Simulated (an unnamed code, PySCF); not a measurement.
C₂H₈AlP, SMILES [CH3][Al]([CH3])[PH2].

Geometry optimised at PBE0-D3(BJ)/def2-SVP. The structure was generated by enumeration; whether it is a known compound was not checked. Other conformers were not sampled.

Vertical ionisation energy (IE) and electron affinity (EA) in eV. Rows of orbital energies are one-electron estimates. Where ΔSCF, EOM or ADC give a negative EA the extra electron is unbound and the value depends on the basis.

```tsv
level	IE	EA
−ε(HOMO), −ε(LUMO), CAM-B3LYP/def2-TZVP (PySCF)	___	___
−ε(HOMO), −ε(LUMO), PBE/def2-TZVP (PySCF)	5.77	1.56
ΔSCF, CAM-B3LYP/def2-SVPD (unnamed code), final states of multiplicity 2 and 2	8.93	-0.77
ΔSCF, PBE/def2-SVPD (unnamed code), final states of multiplicity 2 and 2	8.66	-0.53
```

Task: Fill in the missing entries. (The exact figures need the calculation; the answer reports its results.)

Result: 
- −ε(HOMO), −ε(LUMO), CAM-B3LYP/def2-TZVP (PySCF), IE: 8.07
- −ε(HOMO), −ε(LUMO), CAM-B3LYP/def2-TZVP (PySCF), EA: -0.14

Task: What vertical singlet–triplet gap does ΔSCF give with CAM-B3LYP/def2-SVPD (unnamed code) and with PBE/def2-SVPD (unnamed code)? (The exact figures need the calculation; the answer reports its results.)

Result: 4.51 and 4.10 eV (triplet above singlet where positive).
